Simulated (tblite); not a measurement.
A geometry optimisation, step by step.

C6H15AlOSi.
SMILES with atom numbers: `[AlH2:1][O:2][C@@H:3]1[CH2:4][CH2:5][CH2:6][C@H:7]1[CH2:8][SiH3:9]` (hydrogens: H10, H11 on Al1; H12 on C3; H13, H14 on C4; H15, H16 on C5; H17, H18 on C6; H19 on C7; H20, H21 on C8; H22, H23, H24 on Si9)

Computed with GFN2-xTB (tblite), gas phase: L-BFGS steps from a force-field or distance-geometry start until the largest atomic force falls under 0.01 eV/Å. 5 of its 188 geometries are shown.

Step 0: E = -745.6528 eV, largest atomic force 3.527 eV/Å
```
atom  x, y, z in Å  |  force x, y, z in eV/Å
Al1     1.660    2.518   -0.750    0.257  -1.663  -1.210
O2      1.234    0.756   -1.122    0.635   3.425   0.556
C3      0.668    0.132    0.007    0.394   0.174  -1.099
C4      1.572   -1.007    0.356    1.522  -0.063   1.347
C5      0.944   -2.269   -0.145    0.780  -1.303  -0.406
C6     -0.478   -1.953   -0.525   -0.921  -1.113  -0.532
C7     -0.655   -0.452   -0.440   -1.190  -0.076   0.520
C8     -1.731   -0.072    0.563   -0.887  -0.874   0.406
Si9    -1.897    1.770    0.656   -0.652   1.003   0.331
H10     2.633    2.811    0.502   -0.633  -0.060  -0.416
H11     1.518    3.585   -1.958   -0.082  -0.482   0.785
H12     0.575    0.840    0.845   -0.013  -0.060   0.005
H13     2.569   -0.853   -0.120   -0.607   0.025   0.504
H14     1.712   -1.062    1.452    0.084   0.106  -0.332
H15     0.992   -3.050    0.636    0.072   0.118  -0.575
H16     1.520   -2.578   -1.043   -0.415  -0.262   0.542
H17    -0.672   -2.295   -1.555   -0.027   0.042   0.300
H18    -1.197   -2.508    0.119    0.356   0.478  -0.270
H19    -0.939   -0.056   -1.422    0.191   0.077   0.126
H20    -1.474   -0.466    1.563   -0.062  -0.042  -0.412
H21    -2.723   -0.515    0.304    0.713   0.059   0.017
H22    -1.642    2.326   -0.664    0.124   0.250  -0.200
H23    -3.255    2.152    1.102    0.255  -0.060  -0.084
H24    -0.944    2.266    1.647    0.106   0.303   0.096
```

Step 47: E = -747.1158 eV, largest atomic force 0.101 eV/Å
```
atom  x, y, z in Å  |  force x, y, z in eV/Å
Al1     1.771    2.488   -0.835    0.018  -0.023   0.097
O2      1.221    1.192    0.004   -0.021   0.022   0.065
C3      0.709   -0.001    0.517   -0.002   0.003  -0.023
C4      1.724   -1.153    0.378   -0.052  -0.040  -0.023
C5      1.028   -2.287   -0.387   -0.057  -0.013  -0.033
C6     -0.464   -1.947   -0.386   -0.033  -0.016   0.032
C7     -0.551   -0.423   -0.263    0.002  -0.013   0.002
C8     -1.857    0.041    0.378    0.009   0.046   0.009
Si9    -2.043    1.927    0.598   -0.003  -0.037  -0.011
H10     2.854    3.378   -0.206   -0.037  -0.005  -0.010
H11     1.282    2.751   -2.262   -0.020   0.044  -0.034
H12     0.461    0.148    1.576   -0.012   0.082  -0.011
H13     2.590   -0.783   -0.173    0.029  -0.016   0.049
H14     2.057   -1.480    1.361    0.025  -0.023  -0.015
H15     1.204   -3.256    0.079    0.051  -0.003  -0.003
H16     1.400   -2.341   -1.409    0.006   0.049  -0.042
H17    -0.964   -2.300   -1.287    0.004  -0.027   0.004
H18    -0.957   -2.414    0.468    0.011   0.008   0.080
H19    -0.442    0.027   -1.255   -0.093  -0.008  -0.032
H20    -1.965   -0.454    1.349    0.027   0.030  -0.019
H21    -2.687   -0.318   -0.234    0.016  -0.032  -0.036
H22    -1.802    2.607   -0.680    0.046  -0.003   0.042
H23    -3.426    2.179    1.032    0.061  -0.026  -0.036
H24    -1.154    2.437    1.646    0.027  -0.001  -0.052
```

Step 94: E = -747.1919 eV, largest atomic force 0.055 eV/Å
```
atom  x, y, z in Å  |  force x, y, z in eV/Å
Al1     1.631    2.551   -0.750   -0.005  -0.001   0.006
O2      1.197    1.153   -0.014   -0.002  -0.006   0.004
C3      0.704   -0.039    0.517    0.000   0.013  -0.010
C4      1.707   -1.206    0.383   -0.005  -0.007  -0.003
C5      1.021   -2.253   -0.501    0.051  -0.019  -0.004
C6     -0.465   -2.016   -0.252    0.038  -0.008  -0.013
C7     -0.567   -0.491   -0.229   -0.003   0.020  -0.009
C8     -1.857    0.046    0.373   -0.019   0.010  -0.006
Si9    -1.917    1.947    0.481    0.016   0.028  -0.007
H10     2.670    3.441   -0.054   -0.006   0.006   0.003
H11     1.112    2.932   -2.144    0.000  -0.011   0.007
H12     0.468    0.141    1.575    0.010  -0.027  -0.012
H13     2.640   -0.842   -0.051   -0.023  -0.018   0.013
H14     1.925   -1.625    1.365    0.016   0.015  -0.008
H15     1.333   -3.266   -0.251    0.002   0.000  -0.014
H16     1.254   -2.071   -1.552   -0.019   0.002   0.030
H17    -1.101   -2.461   -1.016   -0.002  -0.017  -0.022
H18    -0.751   -2.428    0.718   -0.019   0.016   0.023
H19    -0.470   -0.119   -1.255   -0.005   0.004  -0.003
H20    -2.001   -0.393    1.363    0.014   0.011   0.021
H21    -2.689   -0.307   -0.241   -0.027  -0.005   0.004
H22    -1.520    2.549   -0.800   -0.004   0.000   0.006
H23    -3.298    2.319    0.806    0.007   0.003  -0.003
H24    -1.036    2.458    1.538   -0.016  -0.009  -0.002
```

Step 140: E = -747.2209 eV, largest atomic force 0.107 eV/Å
```
atom  x, y, z in Å  |  force x, y, z in eV/Å
Al1     1.429    2.607   -0.585   -0.020   0.009  -0.019
O2      1.185    1.137    0.101    0.002   0.030  -0.025
C3      0.750   -0.114    0.516   -0.025  -0.002  -0.017
C4      1.756   -1.235    0.187   -0.050  -0.050  -0.033
C5      0.953   -2.333   -0.529    0.023   0.003  -0.001
C6     -0.504   -2.040   -0.174    0.037   0.041   0.036
C7     -0.554   -0.515   -0.195    0.010   0.008   0.013
C8     -1.797    0.095    0.440    0.011   0.042  -0.037
Si9    -1.802    2.005    0.406    0.079  -0.030  -0.027
H10     1.681    3.815    0.314   -0.010   0.061   0.085
H11     1.633    2.741   -2.095    0.017  -0.016  -0.102
H12     0.570   -0.069    1.598    0.004  -0.015   0.035
H13     2.538   -0.823   -0.450    0.034  -0.046  -0.008
H14     2.220   -1.613    1.097    0.023  -0.011   0.019
H15     1.264   -3.334   -0.232   -0.004   0.005   0.029
H16     1.086   -2.245   -1.606    0.001  -0.012  -0.056
H17    -1.213   -2.489   -0.869    0.029  -0.032   0.014
H18    -0.726   -2.389    0.835   -0.032  -0.096   0.036
H19    -0.471   -0.181   -1.236    0.000   0.073   0.039
H20    -1.888   -0.274    1.464   -0.004   0.032  -0.001
H21    -2.669   -0.278   -0.099   -0.055  -0.009  -0.015
H22    -1.156    2.487   -0.843    0.010   0.045   0.015
H23    -3.193    2.458    0.418   -0.089   0.007   0.000
H24    -1.105    2.608    1.544    0.008  -0.041   0.020
```

Step 187: E = -747.2362 eV, largest atomic force 0.010 eV/Å
```
atom  x, y, z in Å  |  force x, y, z in eV/Å
Al1     1.394    2.630   -0.605    0.001   0.001  -0.001
O2      1.189    1.141    0.059   -0.001   0.002   0.000
C3      0.765   -0.112    0.485    0.002   0.002   0.000
C4      1.766   -1.239    0.149    0.002   0.001   0.000
C5      0.946   -2.367   -0.497    0.010  -0.001   0.000
C6     -0.507   -2.044   -0.152    0.005  -0.002  -0.002
C7     -0.547   -0.518   -0.208    0.001   0.001   0.000
C8     -1.793    0.110    0.403   -0.001   0.003   0.001
Si9    -1.782    2.018    0.439    0.000   0.000   0.010
H10     1.495    3.853    0.319   -0.004  -0.007   0.000
H11     1.735    2.757   -2.099   -0.003   0.000  -0.001
H12     0.601   -0.066    1.570    0.000  -0.004   0.001
H13     2.522   -0.852   -0.533   -0.004   0.006  -0.001
H14     2.271   -1.582    1.052    0.001   0.001   0.001
H15     1.248   -3.349   -0.136   -0.004  -0.003   0.004
H16     1.075   -2.352   -1.580   -0.003   0.004  -0.001
H17    -1.213   -2.507   -0.839   -0.003  -0.001  -0.004
H18    -0.740   -2.380    0.861   -0.005   0.001   0.002
H19    -0.461   -0.195   -1.253    0.003   0.000  -0.001
H20    -1.917   -0.271    1.420   -0.006  -0.004  -0.004
H21    -2.660   -0.240   -0.163   -0.003   0.000   0.007
H22    -1.075    2.591   -0.743    0.002   0.001  -0.004
H23    -3.179    2.466    0.404    0.004   0.003  -0.006
H24    -1.145    2.529    1.654    0.005  -0.004  -0.003
```

Problem. Summarise the path.

Solution. The energy falls by 36.51 kcal/mol from step 0 to step 187; nine tenths of that is first reached at step 38. It falls at every step. The largest force goes from 3.527 to 0.010 eV/Å. Among the bonds Al1–O2 changes most, from 1.851 to 1.643 Å; the atoms move by 0.732 Å rms after alignment.

Problem. Follow the three bonds and two angles with the largest change from start to end.

Solution. 
| step | E above end (kcal/mol) | largest force (eV/Å) | Al1–O2 (Å) | Al1–H11 (Å) | Al1–H10 (Å) | Al1–O2–C3 (°) | O2–C3–C4 (°) |
| --- | --- | --- | --- | --- | --- | --- | --- |
| 0 | 36.51 | 3.527 | 1.851 | 1.618 | 1.612 | 110.7 | 106.3 |
| 8 | 17.27 | 0.336 | 1.652 | 1.533 | 1.538 | 129.7 | 112.4 |
| 16 | 13.68 | 0.485 | 1.651 | 1.561 | 1.510 | 150.1 | 114.6 |
| 24 | 8.43 | 0.391 | 1.666 | 1.553 | 1.542 | 168.5 | 115.2 |
| 33 | 4.49 | 0.249 | 1.641 | 1.543 | 1.528 | 176.2 | 111.4 |
| 41 | 3.32 | 0.130 | 1.638 | 1.536 | 1.536 | 173.8 | 112.0 |
| 49 | 2.66 | 0.095 | 1.637 | 1.537 | 1.534 | 169.7 | 111.2 |
| 57 | 2.07 | 0.140 | 1.638 | 1.530 | 1.530 | 171.2 | 111.5 |
| 65 | 1.39 | 0.096 | 1.638 | 1.531 | 1.534 | 173.7 | 111.7 |
| 73 | 1.15 | 0.037 | 1.638 | 1.534 | 1.535 | 175.0 | 112.3 |
| 81 | 1.10 | 0.035 | 1.638 | 1.534 | 1.535 | 175.1 | 112.3 |
| 89 | 1.06 | 0.039 | 1.639 | 1.535 | 1.534 | 174.7 | 112.5 |
| 98 | 0.99 | 0.037 | 1.639 | 1.535 | 1.534 | 172.7 | 112.7 |
| 106 | 0.97 | 0.019 | 1.639 | 1.535 | 1.534 | 172.3 | 112.8 |
| 114 | 0.96 | 0.024 | 1.639 | 1.534 | 1.535 | 172.1 | 112.7 |
| 122 | 0.91 | 0.049 | 1.639 | 1.536 | 1.536 | 172.5 | 112.7 |
| 130 | 0.73 | 0.095 | 1.639 | 1.540 | 1.541 | 171.5 | 112.8 |
| 138 | 0.41 | 0.076 | 1.642 | 1.542 | 1.537 | 169.8 | 112.9 |
| 146 | 0.13 | 0.053 | 1.644 | 1.537 | 1.537 | 168.6 | 113.0 |
| 154 | 0.05 | 0.021 | 1.642 | 1.535 | 1.535 | 168.8 | 113.0 |
| 163 | 0.04 | 0.020 | 1.643 | 1.537 | 1.536 | 168.6 | 113.1 |
| 171 | 0.02 | 0.026 | 1.643 | 1.538 | 1.535 | 168.1 | 113.2 |
| 179 | 0.01 | 0.018 | 1.643 | 1.537 | 1.535 | 168.1 | 113.3 |
| 187 | 0.00 | 0.010 | 1.643 | 1.537 | 1.536 | 168.2 | 113.2 |

The cost below is that of the whole relaxation. Hardware: one thread, Arm Neoverse N1 (aarch64) (shared host). Cost: 3.3 s wall.
